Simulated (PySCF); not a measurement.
This PySCF input asks for the NMR shieldings of `COCC1=C[CH2][GeH2][CH2]1`, C$_{6}$H$_{12}$GeO; the geometry comes from GFN2-xTB.

```python
import basis_set_exchange as bse
import numpy as np
from pyscf import gto, dft
from pyscf.prop import nmr

atoms = """
C     3.398496   -0.163741   -0.057371
O     2.035019   -0.182012    0.260453
C     1.203243    0.006804   -0.866688
C    -0.230913   -0.012164   -0.425262
C    -1.125805   -0.870563   -0.892781
C    -2.548256   -0.836292   -0.419980
Ge   -2.535152    0.609891    0.935679
C    -0.626029    1.003811    0.610472
H     3.697984    0.803834   -0.482292
H     3.937534   -0.334137    0.872544
H     3.652549   -0.952845   -0.777285
H     1.437463    0.978149   -1.338626
H     1.389983   -0.783520   -1.611285
H    -0.859836   -1.614400   -1.631984
H    -3.219111   -0.637118   -1.257812
H    -2.832190   -1.808948   -0.015584
H    -2.862673    0.155085    2.331662
H    -3.469732    1.752895    0.634204
H     0.006619    0.884035    1.489717
H    -0.454342    2.011913    0.229483
"""
names = dict.fromkeys(["C", "O", "Ge", "H"], "pcSseg-1")
basis = {el: gto.basis.parse(bse.get_basis(n, elements=[el], fmt="nwchem")) for el, n in names.items()}
mol = gto.M(atom=atoms, basis=basis, charge=0, verbose=0)
mf = dft.RKS(mol, xc="PBE0")
mf.grids.level = 2
mf.grids.alignment = dft.numint.BLKSIZE   # the property module wants whole blocks of grid points
mf.conv_tol = 1e-9
mf.kernel()

calc = nmr.RKS(mf)   # GIAO
C = mf.mo_coeff
Co = C[:, mf.mo_occ > 0]
resp = mf.gen_response(singlet=True, hermi=2)
def vind(x):   # induced exchange potential for any number of trial vectors
    d = np.einsum("pi,xij,qj->xpq", C, 2 * x.reshape(-1, C.shape[1], Co.shape[1]), Co, optimize=True)
    return np.einsum("xpq,pi,qj->xij", resp(d - d.transpose(0, 2, 1)), C, Co, optimize=True).ravel()
mo1, _ = nmr.rhf.solve_mo1(calc, with_cphf=vind)
sigma = calc.kernel(mo1)
for i, s in enumerate(sigma):   # ppm
    w = np.linalg.eigvalsh((s + s.T) / 2)
    print("%2d %-2s iso %8.1f  s11 %8.1f  s22 %8.1f  s33 %8.1f" % (i, mol.atom_pure_symbol(i), w.mean(), *w))
```

**Question.** Give the expected output.

**Answer.** 
```
 0 C  iso    125.8  s11     94.5  s22     99.1  s33    183.7
 1 O  iso    307.8  s11    281.0  s22    304.3  s33    338.2
 2 C  iso    106.4  s11     79.3  s22     95.1  s33    144.9
 3 C  iso     37.4  s11    -68.5  s22     51.6  s33    129.2
 4 C  iso     51.4  s11    -43.4  s22     69.4  s33    128.1
 5 C  iso    167.7  s11    149.5  s22    159.5  s33    194.1
 6 Ge iso   1456.3  s11   1329.5  s22   1453.4  s33   1586.1
 7 C  iso    168.4  s11    149.3  s22    162.9  s33    193.2
 8 H  iso     28.4  s11     24.3  s22     26.2  s33     34.6
 9 H  iso     27.8  s11     23.7  s22     25.2  s33     34.4
10 H  iso     28.4  s11     24.4  s22     26.0  s33     34.8
11 H  iso     27.9  s11     25.0  s22     27.7  s33     30.8
12 H  iso     27.8  s11     23.8  s22     28.3  s33     31.1
13 H  iso     25.7  s11     22.7  s22     26.1  s33     28.2
14 H  iso     29.8  s11     24.5  s22     27.1  s33     37.7
15 H  iso     29.8  s11     24.6  s22     27.1  s33     37.5
16 H  iso     27.5  s11     21.1  s22     21.7  s33     39.6
17 H  iso     27.4  s11     21.0  s22     21.7  s33     39.6
18 H  iso     29.3  s11     22.7  s22     29.1  s33     36.1
19 H  iso     30.2  s11     24.4  s22     28.9  s33     37.1
```

These numbers come from an equivalent density-fitted implementation of the same equations, which agrees with the script to about 0.01 ppm for H and up to a few tenths of a ppm for heavy atoms, so last digits may differ.

Relativistic effects, spin–orbit coupling among them, are left out; they matter for Ge and for the light atoms bonded to it.

Size and cost of the density-fitted run: 220 basis functions, 100 s wall time on 1 thread of an Arm Neoverse N1, shared host; peak memory 1.1 GiB.
